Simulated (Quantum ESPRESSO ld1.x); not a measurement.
The run below uses ld1.x (Quantum ESPRESSO 7.5).

```
 &input
    atom='Sb',
    iswitch=1,
    rel=2,
    dft='BLYP',
    config='[Kr] 4d10 5s2 5p1',
    cau_fact=685.18,
    rel_dist='average',
    verbosity='high',
    lsmall=.true.,
    prefix='ld1',
    max_out_wfc=37,
    file_charge='ld1.rho',
 /
```

Output (excerpt):

```
     Program LD1 v.7.5 starts

     --------------------------- All-electron run ----------------------------

     dirac relativistic calculation

     atomic number is 51.00
     dft =BLYP   lsd =0 sic =0 latt =0  beta=0.20 tr2=1.0E-14
     Exchange-correlation= BLYP
                           (   1   3   1   3   0   0   0)
     mesh =2069 r(mesh) = 100.70288 a.u. xmin = -8.00 dx = 0.00800
     1 Ry =  13.60569312 eV, c = 685.18000000

     n l j   nl                  e(Ry)          e(Ha)          e(eV)
     Spin orbit split results
     1 0 0.5 1S 1( 2.00)   -2148.742987147   -1074.371493573 -29235.1376833
     2 0 0.5 2S 1( 2.00)    -320.750828693    -160.375414347  -4364.0373441
     2 1 0.5 2P 1( 2.00)    -300.624551492    -150.312275746  -4090.2053928
     2 1 1.5 2P 1( 4.00)    -299.942651828    -149.971325914  -4080.9276753
     3 0 0.5 3S 1( 2.00)     -63.764099658     -31.882049829   -867.5547722
     3 1 0.5 3P 1( 2.00)     -55.411528163     -27.705764082   -753.9122477
     3 1 1.5 3P 1( 4.00)     -55.286676095     -27.643338047   -752.2135487
     4 0 0.5 4S 1( 2.00)     -11.479873438      -5.739936719   -156.1916351
     4 1 0.5 4P 1( 2.00)      -8.652622354      -4.326311177   -117.7249245
     4 1 1.5 4P 1( 4.00)      -8.629536507      -4.314768254   -117.4108255
     3 2 1.5 3D 1( 4.00)     -39.803076126     -19.901538063   -541.5484391
     3 2 2.5 3D 1( 6.00)     -39.774631753     -19.887315877   -541.1614337
     4 2 1.5 4D 1( 4.00)      -3.909432470      -1.954716235    -53.1905385
     4 2 2.5 4D 1( 6.00)      -3.905705578      -1.952852789    -53.1398315
     5 0 0.5 5S 1( 2.00)      -2.072628699      -1.036314350    -28.1995500
     5 1 0.5 5P 1( 0.33)      -1.472322279      -0.736161139    -20.0319651
     5 1 1.5 5P 1( 0.67)      -1.469954136      -0.734977068    -19.9997449
     Averaged results
     1 0     1S 1( 2.00)   -2148.742987147   -1074.371493573 -29235.1376833
     2 0     2S 1( 2.00)    -320.750828693    -160.375414347  -4364.0373441
     2 1     2P 1( 6.00)    -300.169951716    -150.084975858  -4084.0202478
     3 0     3S 1( 2.00)     -63.764099658     -31.882049829   -867.5547722
     3 1     3P 1( 6.00)     -55.328293451     -27.664146726   -752.7797817
     4 0     4S 1( 2.00)     -11.479873438      -5.739936719   -156.1916351
     4 1     4P 1( 6.00)      -8.637231789      -4.318615895   -117.5155252
     3 2     3D 1(10.00)     -39.786009502     -19.893004751   -541.3162359
     4 2     4D 1(10.00)      -3.907196335      -1.953598167    -53.1601143
     5 0     5S 1( 2.00)      -2.072628699      -1.036314350    -28.1995500
     5 1     5P 1( 1.00)      -1.470743517      -0.735371759    -20.0104850

     final scf error:  2.3E-15 reached in  24 iterations

     Etot =  -12642.805186 Ry,   -6321.402593 Ha, -172014.127569 eV

     Ekin =   12663.782644 Ry,    6331.891322 Ha,  172299.540430 eV
     Encl =  -30000.958078 Ry,  -15000.479039 Ha, -408183.829008 eV
     Eh   =    5026.292842 Ry,    2513.146421 Ha,   68386.197958 eV
     Exc  =    -331.922594 Ry,    -165.961297 Ha,   -4516.036950 eV

     normalization and overlap integrals

     s(1S/1S) =  1.000000  <r> =   0.0298  <r2> =    0.0012  r(max) =   0.0198
     LC norm =  0.99864145 + SC norm =  0.00135855 =  1.00000000
     s(2S/2S) =  1.000000  <r> =   0.1284  <r2> =    0.0194  r(max) =   0.1086
     LC norm =  0.99971559 + SC norm =  0.00028441 =  1.00000000
     s(2P/2P) =  1.000000  <r> =   0.1094  <r2> =    0.0146  r(max) =   0.0854
     LC norm =  0.99971449 + SC norm =  0.00028551 =  1.00000000
     s(2P/2P) =  1.000000  <r> =   0.1096  <r2> =    0.0146  r(max) =   0.0854
     LC norm =  0.99971501 + SC norm =  0.00028499 =  1.00000000
     s(3S/3S) =  1.000000  <r> =   0.3435  <r2> =    0.1347  r(max) =   0.3123
     LC norm =  0.99991720 + SC norm =  0.00008280 =  1.00000000
     s(3P/3P) =  1.000000  <r> =   0.3342  <r2> =    0.1294  r(max) =   0.2977
     LC norm =  0.99991936 + SC norm =  0.00008064 =  1.00000000
     s(3P/3P) =  1.000000  <r> =   0.3347  <r2> =    0.1298  r(max) =   0.3000
     LC norm =  0.99991950 + SC norm =  0.00008050 =  1.00000000
     s(4S/4S) =  1.000000  <r> =   0.8195  <r2> =    0.7593  r(max) =   0.7469
     LC norm =  0.99997731 + SC norm =  0.00002269 =  1.00000000
     s(4P/4P) =  1.000000  <r> =   0.8635  <r2> =    0.8508  r(max) =   0.7712
     LC norm =  0.99997967 + SC norm =  0.00002033 =  1.00000000
     s(4P/4P) =  1.000000  <r> =   0.8646  <r2> =    0.8531  r(max) =   0.7712
     LC norm =  0.99997972 + SC norm =  0.00002028 =  1.00000000
     s(3D/3D) =  1.000000  <r> =   0.3055  <r2> =    0.1105  r(max) =   0.2457
     LC norm =  0.99992393 + SC norm =  0.00007607 =  1.00000000
     s(3D/3D) =  1.000000  <r> =   0.3056  <r2> =    0.1106  r(max) =   0.2457
     LC norm =  0.99992398 + SC norm =  0.00007602 =  1.00000000
     s(4D/4D) =  1.000000  <r> =   1.0175  <r2> =    1.2191  r(max) =   0.8421
     LC norm =  0.99998533 + SC norm =  0.00001467 =  1.00000000
     s(4D/4D) =  1.000000  <r> =   1.0180  <r2> =    1.2203  r(max) =   0.8421
     LC norm =  0.99998534 + SC norm =  0.00001466 =  1.00000000
     s(5S/5S) =  1.000000  <r> =   2.1619  <r2> =    5.2567  r(max) =   1.9044
     LC norm =  0.99999626 + SC norm =  0.00000374 =  1.00000000
     s(5P/5P) =  1.000000  <r> =   2.5230  <r2> =    7.1960  r(max) =   2.1819
     LC norm =  0.99999726 + SC norm =  0.00000274 =  1.00000000
     s(5P/5P) =  1.000000  <r> =   2.5261  <r2> =    7.2140  r(max) =   2.1994
     LC norm =  0.99999727 + SC norm =  0.00000273 =  1.00000000

     LC charge = 48.99326981 + SC charge =  0.00673019 = 49.00000000

     ------------------------ End of All-electron run ------------------------
```

Run on one thread of a shared host, so times are rough (Intel(R) Xeon(R) Processor @ 2.60GHz): 0.74 s of CPU time, 0.78 s wall, 24 iterations on 2069 mesh points.
